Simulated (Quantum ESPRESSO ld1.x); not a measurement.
Q: The aim is neutral fermium in [Rn] 5f12 7s2. What will ld1.x (Quantum ESPRESSO 7.5) do with this input?

```
 &input
    zed=100.0,
    iswitch=1,
    rel=1,
    lsd=1,
    dft='BLYP',
    config='[Rn] 5f12 7s2',
    prefix='ld1',
    max_out_wfc=37,
    file_charge='ld1.rho',
 /
```

A: Silently wrong. The run ends normally, but in this build (ld1.x 7.5) Etot and Exc of a spin-polarised run lack the gradient corrections of exchange and correlation and come out near their LSDA values (nitrogen, PBE: -54.132 hartree against -54.536 from two other codes). The eigenvalues and orbitals are those of the GGA; the energies must not be used.

Output (excerpt):

```
     Program LD1 v.7.5 starts

     --------------------------- All-electron run ----------------------------

     scalar relativistic calculation

     atomic number is100.00
     dft =BLYP   lsd =1 sic =0 latt =0  beta=0.20 tr2=1.0E-14
     Exchange-correlation= BLYP
                           (   1   3   1   3   0   0   0)
     mesh =2153 r(mesh) = 100.56757 a.u. xmin = -8.00 dx = 0.00800
     1 Ry =  13.60569312 eV, c = 137.03599908

     n l     nl                  e(Ry)          e(Ha)          e(eV)
     1 0     1S 1( 1.00)    -10510.6575     -5255.3288   -143004.7807
     2 0     2S 1( 1.00)     -2030.8387     -1015.4193    -27630.9679
     2 1     2P 1( 3.00)     -1627.6971      -813.8485    -22145.9468
     3 0     3S 1( 1.00)      -525.8746      -262.9373     -7154.8881
     3 1     3P 1( 3.00)      -416.2431      -208.1215     -5663.2754
     4 0     4S 1( 1.00)      -140.1374       -70.0687     -1906.6663
     4 1     4P 1( 3.00)      -104.5141       -52.2571     -1421.9873
     3 2     3D 1( 5.00)      -334.1447      -167.0723     -4546.2701
     5 0     5S 1( 1.00)       -32.1561       -16.0781      -437.5064
     5 1     5P 1( 3.00)       -20.7506       -10.3753      -282.3256
     4 2     4D 1( 5.00)       -73.2416       -36.6208      -996.5030
     6 0     6S 1( 1.00)        -4.4330        -2.2165       -60.3142
     5 2     5D 1( 5.00)       -10.0515        -5.0257      -136.7573
     4 3     4F 1( 7.00)       -41.6135       -20.8067      -566.1802
     6 1     6P 1( 3.00)        -1.8365        -0.9182       -24.9863
     5 3     5F 1( 7.00)        -0.3836        -0.1918        -5.2188
     7 0     7S 1( 1.00)        -0.2942        -0.1471        -4.0030
     1 0     1S 2( 1.00)    -10510.6575     -5255.3288   -143004.7808
     2 0     2S 2( 1.00)     -2030.8380     -1015.4190    -27630.9580
     2 1     2P 2( 3.00)     -1627.6963      -813.8481    -22145.9362
     3 0     3S 2( 1.00)      -525.8541      -262.9271     -7154.6097
     3 1     3P 2( 3.00)      -416.2211      -208.1106     -5662.9769
     4 0     4S 2( 1.00)      -140.1242       -70.0621     -1906.4863
     4 1     4P 2( 3.00)      -104.5034       -52.2517     -1421.8416
     3 2     3D 2( 5.00)      -334.1273      -167.0636     -4546.0334
     5 0     5S 2( 1.00)       -32.0978       -16.0489      -436.7128
     5 1     5P 2( 3.00)       -20.6764       -10.3382      -281.3171
     4 2     4D 2( 5.00)       -73.2297       -36.6148      -996.3403
     6 0     6S 2( 1.00)        -4.3634        -2.1817       -59.3668
     5 2     5D 2( 5.00)        -9.9669        -4.9835      -135.6071
     4 3     4F 2( 7.00)       -41.5941       -20.7971      -565.9170
     6 1     6P 2( 3.00)        -1.7901        -0.8950       -24.3553
     5 3     5F 2( 5.00)        -0.3063        -0.1531        -4.1672
     7 0     7S 2( 1.00)        -0.2885        -0.1443        -3.9255

     final scf error:  4.3E-15 reached in  30 iterations

     Etot =  -69424.501480 Ry,  -34712.250740 Ha, -944568.462353 eV
     Total magnetization:    2.00 Bohr mag.

     Ekin =   85386.838361 Ry,   42693.419181 Ha, 1161747.119488 eV
     Encl = -179286.160955 Ry,  -89643.080477 Ha,-2439312.487147 eV
     Eh   =   25533.782643 Ry,   12766.891321 Ha,  347404.810910 eV
     Exc  =   -1058.961530 Ry,    -529.480765 Ha,  -14407.905603 eV
```

Run on one thread of a shared host, so times are rough (Intel(R) Xeon(R) Processor @ 2.60GHz): 0.93 s of CPU time, 2.1 s wall, 30 iterations on 2153 mesh points, peak memory 30 MiB.
